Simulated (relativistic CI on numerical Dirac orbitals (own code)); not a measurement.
**Radial parameters of Am³¹⁺**

Method of calculation: Dirac-Coulomb-Breit CI, orbitals from a KLI potential per configuration, model QED (radiative potential, 1s self-energy scaled to tabulated hydrogen-like ionisation energies), unscaled Slater integrals (own radial code, finite nucleus).

Slater integrals F^k, G^k are unscaled and averaged over j, outside the closed core [Kr] 4d10; ζ comes from projecting the Hamiltonian with its Breit term on Σ l·s of the shell.

- 4f¹⁴5s²5p²: F^2(5p,5p) = 166720, ζ(5p) = 469760 cm⁻¹; <r>(5p) = 0.6286, <r^2>(5p) = 0.4422 (bohr units).
- 4f¹⁴5s5p³: F^2(5p,5p) = 166760, G^1(5s,5p) = 213420, ζ(5p) = 468330 cm⁻¹; <r>(5s) = 0.5818, <r^2>(5s) = 0.3772, <r>(5p) = 0.6284, <r^2>(5p) = 0.4419 (bohr units).
- 4f¹⁴5s²5p5d: ζ(5p) = 470710, F^2(5p,5d) = 157660, G^1(5p,5d) = 196170, G^3(5p,5d) = 125560, ζ(5d) = 50974 cm⁻¹; <r>(5p) = 0.6286, <r^2>(5p) = 0.4422, <r>(5d) = 0.6794, <r^2>(5d) = 0.5188 (bohr units).

Averages of the first 10 configurations, taken without configuration mixing, which lowers the lowest level and can move excited configurations by several eV; other configurations of the list can lie among them:

```csv
Configuration,Parity,States,Average energy above the lowest level (eV)
4f¹⁴5s²5p²,even,15,116.4
4f¹⁴5s5p³,odd,40,249.1
4f¹⁴5s²5p5d,odd,60,272.8
4f¹⁴5p⁴,even,15,389.2
4f¹⁴5s²5d²,even,45,431.5
4f¹⁴5s5p²5d,even,300,402.4
4f¹⁴5s²5p5f,even,84,422.5
4f¹⁴5p²5d²,even,675,692.0
4f¹⁴5s²5p5g,odd,108,552.3
4f¹⁴5s5p²5f,odd,420,552.6
```

Cost: the run behind this took 1 s (wall time) on one thread (processor not recorded).
